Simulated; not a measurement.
Errors in the atomisation enthalpy at 298 K

6 molecules holding Si, Ge, B, Al, Ga, P or As; the atomisation enthalpy at 298 K in kJ/mol, computed less measured. Shapes, held fixed at every level: PBE0-D4/def2-TZVP. Thermal terms are harmonic and unscaled (PBE0-D4/def2-TZVP); the spin-orbit lowering of the free atoms is taken from their spectra. Programs: an electronic-structure code. Measured values: CRC Handbook of Chemistry and Physics, NIST-JANAF tables.

Levels: A = HF/def2-TZVPP; B = PBE-D4/def2-TZVPP; C = B3LYP-D4/def2-TZVPP; D = B2PLYP/def2-TZVPP.

```tsv
molecule	from tabulated heats	A	B	C	D
BBr3 (boron tribromide)	1110	-329	+63	-19	-20
BI3 (boron triiodide)	819	-295	+104	+19	+17
SiH2Br2 (dibromosilane)	1300	-335	-1	-17	-26
GeCl4 (germanium tetrachloride)	1353	-398	+55	-30	-29
PF5 (pentafluorophosphorane)	2308	-821	+46	-67	-61
Si(CH3)F3 (methyltrifluorosilane)	3292	-782	+60	+3	-2
```

Which level does best on this set, which worst, and which err to one side?


```json
{"level": "HF/def2-TZVPP", "kind": "Hartree–Fock", "mean error": "-493.3", "mean absolute error": "493.3", "worst case": "PF5"}
{"level": "PBE-D4/def2-TZVPP", "kind": "GGA", "mean error": "+54.5", "mean absolute error": "54.8", "worst case": "BI3"}
{"level": "B3LYP-D4/def2-TZVPP", "kind": "global hybrid", "mean error": "-18.5", "mean absolute error": "25.8", "worst case": "PF5"}
{"level": "B2PLYP/def2-TZVPP", "kind": "double hybrid", "mean error": "-20.2", "mean absolute error": "25.8", "worst case": "PF5"}
```

On this set B3LYP-D4/def2-TZVPP has the smallest mean absolute error and HF/def2-TZVPP the largest. HF/def2-TZVPP is too low in 6 of 6; PBE-D4/def2-TZVPP is too high in 5 of 6; B3LYP-D4/def2-TZVPP is too low in 4 of 6; B2PLYP/def2-TZVPP is too low in 5 of 6. The heats of GeCl4, PF5 come from older tables and can be uncertain by 10 kJ/mol or more. The molecules' own spin-orbit binding is left out, so errors for heavy halides read too negative. The tabulated values of BBr3, BI3, SiH2Br2, Si(CH3)F3 are in doubt (older tables, estimates, or at odds with other calculations) and kept here. The smallest two are near a tie. For HF/def2-TZVPP the error grows with the size of the molecule. Hartree–Fock lacks correlation and underbinds. For atoms past krypton def2 sets carry core potentials with scalar relativity. Relativity is left out for Br, Ge. Outer-core shells of Br, Ge, I are correlated, in sets that cover them unevenly. The set is small.

Timing: 30 timed runs behind this (inputs of 4 to 8 atoms) took 1.1 to 71 s of wall time each (median 3.6 s), on 2 to 4 threads of various Arm Neoverse and Intel Xeon processors (where recorded). Among them: PBE-D4/def2-TZVPP single point (6 runs), 1.1 to 1.8 s each; B3LYP-D4/def2-TZVPP single point (6 runs), 1.9 to 4.5 s each; PBE0-D4/def2-TZVP vibrational analysis (6 runs), 31 to 71 s each. This isn't a like-for-like benchmark. Some hosts were shared, so the times are rough. The program was a development build.
